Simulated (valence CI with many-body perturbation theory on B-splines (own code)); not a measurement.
## Cn79+: magnetic and hyperfine properties of the levels

Computed by valence CI with perturbative core correlation (CI+MBPT): five valence electrons over a frozen Dirac-Fock core [Ar] 3d10, a basis of 9 s, 9 p, 8 d, 6 f, 3 g, 1 h functions for each j, with the one-electron correlation potential Σ1 (screened to all orders), the two-electron term Σ2, the three-electron term Σ3, Breit, model QED; selected single and double excitations, second order for the rest (own B-spline code, finite nucleus).

The last digits are not significant, and no measured levels were compared; by estimate large intervals hold to a few tenths of a per cent, small ones and those within an open d or f shell to about a per cent. Among the levels kept, up to 610 cm⁻¹ of a level comes from second order outside the variational space, and about a tenth of that is noise between levels of different J, which matters for small intervals. The start configuration was taken from a lighter ion of the sequence.

A/g_I is the dipole constant over the nuclear g factor μ/I (μ in nuclear magnetons, uniformly magnetised nucleus), B/Q the quadrupole constant per barn. Both hold the static response of the core; the bare values leave it out. Large factors of s and p1/2 electrons are usually good to 5 to 10 %; those of open d and f shells near neutrality can be off by tens of per cent, and small factors of p3/2, d and f electrons come from cancelling terms and can be off by a factor of two or in sign, in half-filled shells by more. B is blank for J = 1/2, where it vanishes, and for nearly pure S terms. Energies count from the lowest level.

Levels are named by their leading jj configuration (3d3/2^4 stands for four electrons in 3d with j = 3/2), which in mixed levels can hold well under half, so a name can repeat and another be missing. Letters in brackets count levels of one name in rising energy.

| Level | E (eV) | g | A/g_I (MHz) | A/g_I bare | B/Q (MHz/b) | B/Q bare |
| --- | --- | --- | --- | --- | --- | --- |
| (4s^2 4p1/2^2 4p3/2) J=3/2 | 0.0 | 1.324 | 296000 | 284000 | 706000 | 691000 |
| (4s^2 4p1/2^2 4d3/2) J=3/2 | 298.9 | 0.781 | 160000 | 161000 | 136000 | 134000 |
| (4s^2 4p1/2^2 4d5/2) J=5/2 | 482.9 | 1.189 | 56300 | 57000 | 105000 | 103000 |
| (4s^2 4p1/2^2 4f5/2) J=5/2 | 800.5 | 0.843 | 32000 | 36700 | 20700 | 16500 |
| (4s^2 4p1/2^2 4f7/2) J=7/2 | 859.9 | 1.131 | 18000 | 19800 | 14900 | 7330 |
| (4s^2 4p1/2 4p3/2^2) J=3/2 | 938.4 | 1.454 | -1480000 | -1460000 | 24900 | 24400 |
| (4s^2 4p1/2 4p3/2^2) J=5/2 | 947.2 | 1.184 | 2080000 | 2030000 | 2700 | 2720 |
| (4s^2 4p1/2 4p3/2^2) J=1/2 | 959.6 | 0.643 | 9210000 | 9000000 |  |  |
| (4s 4p1/2^2 4p3/2^2) J=5/2 | 1151.6 | 1.453 | 4370000 | 4260000 | 70200 | 68800 |
| (4s 4p1/2^2 4p3/2^2) J=1/2 | 1179.0 | 1.996 | 2.03e+07 | 1.98e+07 |  |  |
| (4s 4p1/2^2 4p3/2^2) J=3/2 | 1180.4 | 1.177 | -3600000 | -3520000 | -44800 | -44000 |
| (4s^2 4p1/2 4p3/2 4d3/2) J=5/2 [a] | 1234.6 | 0.957 | 1560000 | 1530000 | -60000 | -58000 |
| (4s^2 4p1/2 4p3/2 4d3/2) J=3/2 [a] | 1236.6 | 0.884 | 1490000 | 1460000 | -417000 | -408000 |
| (4s^2 4p1/2 4p3/2 4d3/2) J=1/2 [a] | 1236.7 | 0.190 | 4000000 | 3920000 |  |  |
| (4s^2 4p1/2 4p3/2 4d3/2) J=7/2 | 1244.3 | 1.003 | 1510000 | 1480000 | 831000 | 815000 |
| (4s^2 4p1/2 4p3/2 4d3/2) J=5/2 [b] | 1271.3 | 1.132 | -537000 | -526000 | 765000 | 749000 |
| (4s^2 4p1/2 4p3/2 4d3/2) J=3/2 [b] | 1275.7 | 1.181 | -91400 | -91900 | 59200 | 57200 |
| (4s^2 4p1/2 4p3/2 4d3/2) J=1/2 [b] | 1277.0 | 1.666 | 3140000 | 3050000 |  |  |
| (4s^2 4p1/2 4p3/2 4d5/2) J=7/2 [a] | 1404.4 | 1.302 | -860000 | -841000 | 763000 | 746000 |
| (4s^2 4p1/2 4p3/2 4d5/2) J=9/2 | 1414.5 | 1.173 | 1150000 | 1130000 | 806000 | 788000 |
| (4s^2 4p1/2 4p3/2 4d5/2) J=3/2 [a] | 1417.6 | 1.315 | -1730000 | -1690000 | -289000 | -283000 |
| (4s^2 4p1/2 4p3/2 4d5/2) J=5/2 [a] | 1421.0 | 1.098 | 1790000 | 1750000 | -513000 | -502000 |
| (4s^2 4p1/2 4p3/2 4d5/2) J=5/2 [b] | 1436.3 | 1.295 | -1010000 | -984000 | -27500 | -26900 |
| (4s^2 4p1/2 4p3/2 4d5/2) J=7/2 [b] | 1440.0 | 1.134 | 1420000 | 1390000 | -73300 | -71700 |
| (4s^2 4p1/2 4p3/2 4d5/2) J=3/2 [b] | 1444.7 | 0.935 | 2960000 | 2890000 | 71600 | 70000 |
| (4s^2 4p1/2 4p3/2 4d5/2) J=1/2 | 1446.5 | 1.218 | -3060000 | -2980000 |  |  |
| (4s 4p1/2^2 4p3/2 4d3/2) J=5/2 [a] | 1447.1 | 1.231 | 3310000 | 3230000 | 245000 | 239000 |
| (4s 4p1/2^2 4p3/2 4d3/2) J=3/2 [a] | 1447.9 | 1.232 | 1440000 | 1400000 | 16800 | 15700 |
| (4s 4p1/2^2 4p3/2 4d3/2) J=1/2 [a] | 1448.8 | 2.255 | 1.08e+07 | 1.05e+07 |  |  |
| (4s 4p1/2^2 4p3/2 4d3/2) J=7/2 | 1457.1 | 1.205 | 3180000 | 3100000 | 823000 | 806000 |
| (4s 4p1/2^2 4p3/2 4d3/2) J=3/2 [b] | 1473.3 | 1.006 | 1750000 | 1710000 | -376000 | -367000 |
| (4s 4p1/2^2 4p3/2 4d3/2) J=5/2 [b] | 1480.6 | 0.925 | -1600000 | -1560000 | 479000 | 470000 |
| (4s 4p1/2^2 4p3/2 4d3/2) J=1/2 [b] | 1482.3 | 0.539 | 3550000 | 3470000 |  |  |
| (4s^2 4p1/2 4d3/2^2) J=5/2 | 1540.4 | 0.757 | 1880000 | 1840000 | 36900 | 36100 |
| (4s^2 4p1/2 4d3/2^2) J=1/2 | 1574.1 | 0.640 | 9150000 | 8940000 |  |  |
| (4s^2 4p1/2 4d3/2^2) J=3/2 | 1582.2 | 0.805 | -1650000 | -1610000 | -16100 | -15800 |
| (4s 4p1/2^2 4p3/2 4d5/2) J=9/2 | 1614.0 | 1.325 | 2450000 | 2390000 | 808000 | 790000 |
| (4s 4p1/2^2 4p3/2 4d5/2) J=5/2 [a] | 1631.5 | 1.358 | 3970000 | 3880000 | -412000 | -403000 |
| (4s 4p1/2^2 4p3/2 4d5/2) J=7/2 [a] | 1639.7 | 1.254 | 1020000 | 993000 | 445000 | 435000 |
| (4s 4p1/2^2 4p3/2 4d5/2) J=3/2 [a] | 1642.7 | 1.108 | -2640000 | -2570000 | -405000 | -397000 |

Run time: the calculation behind this took 5.6 min of wall time on one thread of AMD EPYC 7R43 (Zen 3). The host was shared with other jobs.
